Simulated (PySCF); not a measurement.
Several orderings of computed values.

Each SMILES stands for a single optimised conformer of the isolated species, non-relativistic unless stated. Electronic properties by PySCF.

Dipoles, sizes and rotational constants follow the conformer. The torsions of the flexible species, by atom-mapped SMILES:
- `[NH2:1][C@@H:2]1[CH:3]=[CH:4][CH2:5]1`: H–N1–C2–C3 55°, H–N1–C2–C3 174°
- `[CH:1]#[C:2][CH2:3][NH:4][CH3:5]`: C2–C3–N4–C5 -177°
- `[CH3:1][C:2](=[O:3])[SiH2:4][Br:5]`: C1–C2–Si4–Br5 -1°
- `[CH3:1][S:2][c:3]1[cH:4][cH:5][c:6]([C:7](=[O:8])[F:9])[cH:10][cH:11]1`: C1–S2–C3–C4 -1°, C5–C6–C7–O8 0°
- `[CH3:1][CH2:2][C:3]1=[N:4][CH2:5]1`: C1–C2–C3–N4 -126°
- `[CH3:1][c:2]1[cH:3][cH:4][cH:5][c:6]([PH:7][PH2:8])[cH:9]1`: C5–C6–P7–P8 -105°, H–P8–P7–C6 73°, H–P8–P7–C6 166°

The conformers of `[CH3][Al@@H-]1[CH2]CC[N+]1(C)C` aren't listed.

Question: Rank by HOMO energy, lowest first (CAM-B3LYP/def2-SVPD at PBE0-D3(BJ)/def2-SVP geometries).
A. `O=C(c1ccc(cc1)SC)F`
B. `C(C#C)NC`
C. `C1[C@H](CC=1)N`
D. `CC(=O)[SiH2]Br`
E. `CCC1=NC1`

Answer: E (-9.05 eV), D (-8.68 eV), C (-8.22 eV), B (-8.09 eV), A (-7.86 eV).

Q: Give the two extremes of that set in hartree.

A: `CCC1=NC1`: -0.332 Eh; `CSc1ccc(C(=O)F)cc1`: -0.289 Eh.

Question: Rank by lowest singlet excitation, highest first (TDDFT CAM-B3LYP/def2-SVPD at PBE0-D3(BJ)/def2-SVP geometries).
A. `CC(=O)[SiH2]Br`
B. `[N+]1(C)(CC[CH2][Al@H-]1[CH3])C`
C. `C#CCNC`
D. `Cc1cccc(PP)c1`
E. `CCC1=NC1`

Answer: B (6.41 eV), C (6.06 eV), E (5.50 eV), D (5.00 eV), A (3.60 eV).

Question: Rank by smallest rotational constant, highest first (PBE0-D3(BJ)/def2-SVP).
A. `[PH3]->[Ni]<-[PH3]`
B. `CCC1=NC1`
C. `CC([SiH2]Br)=O`
D. `Cc1cccc(PP)c1`
E. `C1=CC2=N[Se]N=C2C=C1`
F. `N[C@@H]1C=CC1`

Answer: F (3.765 GHz), B (2.946 GHz), A (1.642 GHz), C (0.990 GHz), E (0.675 GHz), D (0.593 GHz).

Q: Give the two extremes of that set in cm⁻¹.

A: `Cc1cccc(PP)c1`: 0.0198 cm⁻¹; `N[C@@H]1C=CC1`: 0.1256 cm⁻¹.

Question: Rank by HOMO–LUMO gap, highest first (CAM-B3LYP/def2-SVPD at PBE0-D3(BJ)/def2-SVP geometries).
A. `C#CCNC`
B. `[PH3]->[Ni]<-[PH3]`
C. `C1CCC1=N`
D. `CCC1=NC1`
E. `Cc1cccc(PP)c1`
F. `CSc1ccc(C(=O)F)cc1`
G. `CC(=O)[SiH2]Br`

Answer: D (9.96 eV), C (9.70 eV), A (9.37 eV), G (8.24 eV), E (7.85 eV), F (6.95 eV), B (6.47 eV).

Q: Give the two extremes of that set in kcal/mol.

A: `[PH3]->[Ni]<-[PH3]`: 149 kcal/mol; `CCC1=NC1`: 230 kcal/mol.

Question: Rank by vertical ionisation energy, lowest first (ΔSCF CAM-B3LYP/def2-SVPD at PBE0-D3(BJ)/def2-SVP geometries).
A. `CCC1=NC1`
B. `CC1=CC(PP)=CC=C1`
C. `C#CCNC`
D. `N=C1CCC1`
E. `C[N+]1(C)[Al@@H-]([CH2]CC1)[CH3]`
F. `N[C@@H]1C=CC1`
G. `CC(=O)[SiH2]Br`

Answer: B (8.34 eV), E (8.63 eV), C (9.00 eV), F (9.17 eV), G (9.46 eV), D (9.67 eV), A (10.01 eV).

Q: By how much do the two ends of that ranking differ?

A: By 1.67 eV, between `CCC1=NC1` and `Cc1cccc(PP)c1`.

Question: Rank by lowest triplet excitation (Tamm–Dancoff), highest first (TDA CAM-B3LYP/def2-SVPD at PBE0-D3(BJ)/def2-SVP geometries).
A. `[PH3]->[Ni]<-[PH3]`
B. `[CH3][Al@@H-]1[CH2]CC[N+]1(C)C`
C. `CSc1ccc(C(=O)F)cc1`
D. `N1=C(C1)CC`
E. `N=C1CCC1`

Answer: B (6.24 eV), D (4.76 eV), E (4.58 eV), C (3.27 eV), A (2.16 eV).

Q: Give the two extremes of that set in kJ/mol.

A: `[PH3]->[Ni]<-[PH3]`: 208 kJ/mol; `[CH3][Al@@H-]1[CH2]CC[N+]1(C)C`: 602 kJ/mol.

Wall time of the runs: PBE0-D3(BJ)/def2-SVP geometry optimisation (6 runs, 9 to 19 atoms), 9.7 s to 3.8 min each; TDDFT CAM-B3LYP/def2-SVPD (9 runs, 9 to 24 atoms), 21 s to 7.1 min each. They ran on one thread of various Arm Neoverse and Intel Xeon processors (where recorded). The times give a sense of scale, and aren't a controlled comparison. Some hosts were shared with other jobs.
